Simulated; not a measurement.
Results of a calculation; reference values are marked as such.
Species: Ac XXXVII. Configuration: [Kr] 4d10 4f7. Level of theory: Dirac Kohn-Sham, relativistic LDA (MacDonald-Vosko exchange, VWN5 correlation), spin-unpolarised, spherical densities, finite nucleus; open shells fill j = l - 1/2 first; Fermi nuclear charge, rms radius 5.6697 fm (a radial shooting solver on a logarithmic mesh with Libxc functionals).

Unscreened Slater integrals over Kohn-Sham orbitals (hartree). Large and small components are both included.

integral,value
"F0(4f7/2,4f7/2)",2.6987
"F2(4f7/2,4f7/2)",1.4309
"F4(4f7/2,4f7/2)",0.93405
"F6(4f7/2,4f7/2)",0.68347
"F0(4f7/2,4f5/2)",2.7140
"F2(4f7/2,4f5/2)",1.4366
"F4(4f7/2,4f5/2)",0.93720
"G2(4f7/2,4f5/2)",1.4230
"G4(4f7/2,4f5/2)",0.92874
"G6(4f7/2,4f5/2)",0.67953
"F0(4f7/2,4d5/2)",2.5852
"F2(4f7/2,4d5/2)",1.2892
"F4(4f7/2,4d5/2)",0.83707
"G1(4f7/2,4d5/2)",1.3418
"G3(4f7/2,4d5/2)",0.91847
"G5(4f7/2,4d5/2)",0.67258
"F0(4f7/2,4d3/2)",2.6201
"F2(4f7/2,4d3/2)",1.3128
"G3(4f7/2,4d3/2)",0.94323
"G5(4f7/2,4d3/2)",0.68866
"F0(4f5/2,4f5/2)",2.7296
"F2(4f5/2,4f5/2)",1.4428
"F4(4f5/2,4f5/2)",0.94074
"F0(4f5/2,4d5/2)",2.5982
"F2(4f5/2,4d5/2)",1.2892
"F4(4f5/2,4d5/2)",0.83497
"G1(4f5/2,4d5/2)",1.3288
"G3(4f5/2,4d5/2)",0.90995
"G5(4f5/2,4d5/2)",0.66641
"F0(4f5/2,4d3/2)",2.6338
"F2(4f5/2,4d3/2)",1.3135
"G1(4f5/2,4d3/2)",1.3886
"G3(4f5/2,4d3/2)",0.94449
"F0(4d5/2,4d5/2)",2.5256
"F2(4d5/2,4d5/2)",1.2872
"F4(4d5/2,4d5/2)",0.87339
"F0(4d5/2,4d3/2)",2.5565
"F2(4d5/2,4d3/2)",1.2993
"G2(4d5/2,4d3/2)",1.2903
"G4(4d5/2,4d3/2)",0.87578
"F0(4d3/2,4d3/2)",2.5891
"F2(4d3/2,4d3/2)",1.3144

Cost: the run behind this took 0.1 s of wall time on one thread (processor not recorded).
